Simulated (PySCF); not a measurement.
Values are calculated unless marked as measured or tabulated.
# Si3GeH9O2

Si3GeH9O2 is a small molecule (built as: Ge site whose three back bonds go to SiH3, OSiH3, OSiH3), neutral, doublet. The structure, one conformer, was relaxed in the gas phase by PBE0-D3(BJ)/def2-SVP. No frequency run checks that it is a minimum.

SMILES: [SiH3][O][Ge]([SiH3])[O][SiH3]

```csv
atom,x (Å),y (Å),z (Å)
Ge1,-0.304,1.350,-0.078
Si2,1.402,2.157,-1.616
O3,0.610,0.576,1.245
Si4,0.594,-0.704,2.301
O5,-1.116,0.029,-0.964
Si6,-1.868,-1.439,-0.789
H7,2.192,3.213,-0.920
H8,0.713,2.733,-2.807
H9,2.283,1.021,-2.019
H10,-0.811,-1.114,2.617
H11,1.315,-1.874,1.716
H12,1.276,-0.293,3.563
H13,-3.150,-1.294,-0.033
H14,-0.991,-2.403,-0.054
H15,-2.157,-1.983,-2.148
```

EPR values by unrestricted B3LYP, IGLO-III on O Si, def2-TZVP-core on Ge, pcH-1 on H (-core: s and p functions uncontracted, three tight s functions added).

Problem. Predict g and the largest hyperfine couplings. Where does the spin sit?

Solution. g = 1.9916, 2.0007, 2.0025. The spin sits on Ge1 (62 %, bonded to 2 O + 1 Si) by Mulliken populations.
```tsv
atom	isotope	isotropic (MHz)	dipolar, principal values (MHz)
Ge1	73Ge	-255.5	-47.2, 22.6, 24.6
Si2	29Si	-215.8	-56.5, 27.2, 29.3
H9	1H	49.0	-4.0, 0.3, 3.7
O3	17O	-22.5	-28.7, 14.3, 14.4
O5	17O	-21.2	-29.2, 14.6, 14.7
H11	1H	7.3	-1.0, -0.8, 1.8
```

Problem. How do the isotropic couplings move with BHandHLYP?

Solution. Ge1 -255.5 to -273.2 MHz, Si2 -215.8 to -213.6 MHz, H9 49.0 to 50.3 MHz, O3 -22.5 to -27.3 MHz.

Hyperfine couplings lack scalar relativity, which matters from Cu on.

The 2 runs behind this took 6.2 min in all, one thread each of Intel Xeon 6975P-C on a shared host, launched as `OMP_NUM_THREADS=1 python cluster_run.py task.json out`.
